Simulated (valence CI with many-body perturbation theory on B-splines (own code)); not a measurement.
## Which ion has this spectrum?

A relativistic CI+MBPT calculation for an atom or ion with 33 electrons gives these levels (× 10³ cm⁻¹):

```tsv
J	Parity	E	g
3/2	odd	0.00	1.32
3/2	even	2543.7	0.78
5/2	even	4292.2	1.19
5/2	odd	6977.4	0.84
7/2	odd	7545.7	1.13
3/2	odd	9403.3	1.45
5/2	odd	9474.3	1.18
1/2	odd	9581.2	0.64
5/2	even	11198	1.45
1/2	even	11429	1.99
3/2	even	11440	1.18
5/2	even	11922	0.96
3/2	even	11940	0.88
1/2	even	11942	0.19
```

The energies are calculated, and their last digits are not significant.

Which is it?
A. Og85+
B. Lv83+
C. Fl81+
D. Mc82+

B. Lv83+, ground level (4s^2 4p1/2^2 4p3/2) J=3/2.

Run time: a run of the calculation behind this needed 4 min of wall time on one thread of Arm Neoverse V2. The host was shared, so the time is rough.
